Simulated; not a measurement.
Task: Numerical settings for the californium ion Cf2+, [Rn] 5f10. Method: non-relativistic Kohn-Sham, LDA (Slater exchange, Perdew-Wang correlation), spin-polarised, spherical densities, point nucleus; open shells are filled with parallel spins first (spin-orbit coupling, left out, can overturn this in heavy ions); relativity is left out, which matters for an element this heavy; computed with a radial shooting solver on a logarithmic mesh with Libxc functionals. The defaults (mesh step 0.008 in ln r, mesh end at 40 bohr or more with all orbitals vanishing there, Anderson mixing 0.5 over 9 steps, residual threshold near 1e-9 with the energy settled to 1e-9 hartree or 1e-11 of itself, here a cap of 53 iterations) give E = -29810.724 hartree and 5f at -23.821 eV in 15 iterations. Run on one thread of a shared host, so times are rough (Arm Neoverse N1): 0.35 s of CPU time, 0.35 s wall, 15 iterations on 2587 mesh points. One setting is changed at a time: mesh step in ln r 0.12; mesh step in ln r 0.03; mesh step in ln r 0.003; mesh end (bohr) 20; mesh end (bohr) 2; residual threshold 0.1; residual threshold 1e-05; mixing 1.5; linear mixing, mixing 0.8; linear mixing, mixing 1; mixing history 20; iteration cap 2. Which runs fail to converge, and which converge to a wrong energy?

Result: Not converged within the cap: mesh step in ln r 0.12; linear mixing, mixing 0.8; linear mixing, mixing 1; iteration cap 2. Settled on a wrong energy, with an occupied level pushed above zero by the early mesh end: mesh end (bohr) 2 (+13.7 hartree). Apart from these: no run marked as converged misses the energy by more than 1 mhartree.
